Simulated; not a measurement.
Values are calculated unless marked as measured or tabulated.
Neutral osmium, 76 electrons, occupied as [Xe] 4f14 5d6 6s2.

Code: a radial shooting solver on a logarithmic mesh with Libxc functionals. Model: scalar-relativistic Kohn-Sham, revPBE, spin-polarised, spherical densities, finite nucleus; open shells are filled with parallel spins first (spin-orbit coupling, left out, can overturn this in heavy ions); Fermi nuclear charge, rms radius 5.4126 fm.

Energy parts (hartree):
part                       energy
total                 -17251.1788
kinetic                19112.9261
electron-nucleus      -42748.1704
Hartree                 6722.6567
exchange-correlation    -338.5913

Orbitals (lengths in bohr, moments of r in powers of bohr; <r^-3> diverges for s and p1/2):
| orbital | occ. | eigenvalue (hartree) | <r^4> | <r^-3> |
|---|---|---|---|---|
| 1s up | 1 | -2713.845 | 5.123e-07 | - |
| 1s down | 1 | -2713.846 | 5.123e-07 | - |
| 2s up | 1 | -472.6715 | 0.00007626 | - |
| 2s down | 1 | -472.6637 | 0.00007626 | - |
| 2p up | 3 | -411.6690 | 0.00006064 | 21890 |
| 2p down | 3 | -411.6627 | 0.00006063 | 21890 |
| 3s up | 1 | -109.9925 | 0.002783 | - |
| 3s down | 1 | -109.9900 | 0.002783 | - |
| 3p up | 3 | -92.07204 | 0.003018 | 4934 |
| 3p down | 3 | -92.06917 | 0.003018 | 4934 |
| 3d up | 5 | -72.03023 | 0.002326 | 625.9 |
| 3d down | 5 | -72.02480 | 0.002326 | 625.9 |
| 4s up | 1 | -23.20755 | 0.06414 | - |
| 4s down | 1 | -23.20034 | 0.06414 | - |
| 4p up | 3 | -17.32776 | 0.08560 | 1162 |
| 4p down | 3 | -17.32118 | 0.08554 | 1162 |
| 4d up | 5 | -10.02086 | 0.1229 | 127.2 |
| 4d down | 5 | -10.01320 | 0.1225 | 127.2 |
| 4f up | 7 | -1.90537 | 0.3295 | 22.88 |
| 4f down | 7 | -1.89163 | 0.3171 | 22.99 |
| 5s up | 1 | -3.38180 | 1.915 | - |
| 5s down | 1 | -3.31864 | 1.870 | - |
| 5p up | 3 | -1.89714 | 3.725 | 177.5 |
| 5p down | 3 | -1.81492 | 3.647 | 181.9 |
| 5d up | 5 | -0.26467 | 29.52 | 9.374 |
| 5d down | 1 | -0.17246 | 42.93 | 9.017 |
| 6s up | 1 | -0.24338 | 153.7 | - |
| 6s down | 1 | -0.19370 | 212.3 | - |

The highest occupied level is 5d down at -4.693 eV. The density falls to 0.001 e/bohr^3 at r = 4.60 bohr. The electron density at the nucleus is 1.79e+06 e/bohr^3 (large components only). The spin density at the nucleus is 1.05 e/bohr^3 (1s -0.04, 2s -1.74, 3s 0.14, 4s 2.11, 5s -19.68, 6s 20.27). Spin moment in Bohr magnetons: 4. For comparison, the ionisation energy in NIST's Atomic Spectra Database is 8.438 eV (measured). In exact Kohn-Sham theory the highest level is minus the ionisation energy, but local and semilocal functionals leave it too shallow, through self-interaction and a potential that decays too fast; potentials with the right tail come closer. Summed over all electrons, <r^2> = 66.72 bohr^2, which gives a Langevin (diamagnetic) susceptibility term of -52.8 x 10^-6 cm^3/mol.

Timing: the calculation behind this needed 0.39 s of wall time on one thread (processor not recorded).
